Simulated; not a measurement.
Values are calculated unless marked as measured or tabulated.
Q: Coulomb parameter of the 4d shell of the silver ion Ag3+ in the model configuration [Kr] 4d7 5s1, as a second difference U = [E(n + 0.5) + E(n - 0.5) - 2 E(n)] / (0.5)^2 with all orbitals relaxed. "Bare": the charge of the atom changes with n. "Screened": the 5s shell takes up the change at fixed total charge, which measures U(4d,4d) + U(5s,5s) - 2 U(4d,5s). Code: a radial shooting solver on a logarithmic mesh with Libxc functionals. Model: Dirac Kohn-Sham, BLYP, spin-unpolarised, spherical densities, finite nucleus; open shells are shared between the two j in proportion to 2j + 1; Fermi nuclear charge, rms radius 4.5454 fm. Estimate both.

A: U(bare) = 15.854 eV, U(screened by 5s) = 2.637 eV.

Cost: 5 timed runs behind this took 0.12 to 0.13 s of wall time each (median 0.13 s), on one thread (processor not recorded).
